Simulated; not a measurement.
The gradient vanishes at this geometry of [BCl(OH)]+ (point group Cs).

```xyz
4

B      0.4111     0.0000     0.1155
Cl     2.0338     0.0000     0.2317
O     -0.8444     0.0000     0.1360
H     -1.6004     0.0000    -0.4831
```
Charge +1, spin multiplicity 1.

### Question
A frequency calculation with PBE/def2-TZVP, restricted as run follows. What does it show?

### Answer
Minimum. Modes (cm⁻¹): 360, 381, 499, 734, 1841, 3678.
